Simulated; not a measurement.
Species: Ge IV. Configuration: [Ar] 3d10 4s1.

Calculated with a radial shooting solver on a logarithmic mesh with Libxc functionals: Dirac Kohn-Sham, AM05, spin-unpolarised, spherical densities, point nucleus.

Energy parts (hartree):
| part | energy |
|---|---|
| total | -2094.04622 |
| kinetic | 2137.85491 |
| electron-nucleus | -5020.61814 |
| Hartree | 864.65782 |
| exchange-correlation | -75.94080 |

Orbitals (lengths in bohr, moments of r in powers of bohr; r(max) is where P^2 peaks; r(90%) holds 90 % of the orbital's charge):
| orbital | occ. | eigenvalue (hartree) | r(90%) | r(max) | <1/r> |
|---|---|---|---|---|---|
| 1s1/2 | 2 | -403.2877 | 0.0841 | 0.03076 | 32.35 |
| 2s1/2 | 2 | -51.56398 | 0.325 | 0.1763 | 7.140 |
| 2p1/2 | 2 | -46.03399 | 0.297 | 0.1392 | 7.106 |
| 2p3/2 | 4 | -44.86533 | 0.302 | 0.1422 | 6.912 |
| 3s1/2 | 2 | -7.41721 | 0.935 | 0.5431 | 2.290 |
| 3p1/2 | 2 | -5.59325 | 0.984 | 0.5378 | 2.165 |
| 3p3/2 | 4 | -5.43588 | 1.00 | 0.5463 | 2.119 |
| 3d3/2 | 4 | -2.33417 | 1.22 | 0.5005 | 1.803 |
| 3d5/2 | 6 | -2.31235 | 1.23 | 0.5033 | 1.791 |
| 4s1/2 | 1 | -1.48286 | 2.70 | 1.619 | 0.7151 |

The highest occupied level is 4s1/2 at -40.351 eV. For comparison, the ionisation energy in NIST's Atomic Spectra Database is 45.716 eV (measured). In exact Kohn-Sham theory the highest level is minus the ionisation energy, but local and semilocal functionals leave it too shallow, through self-interaction and a potential that decays too fast; potentials with the right tail come closer.

Beside tabulated values, note that spin-unpolarised runs miss the spin-polarisation part of the exchange energy of open shells.

Time and hardware: the run behind this took 0.14 s of wall time on one thread (processor not recorded).
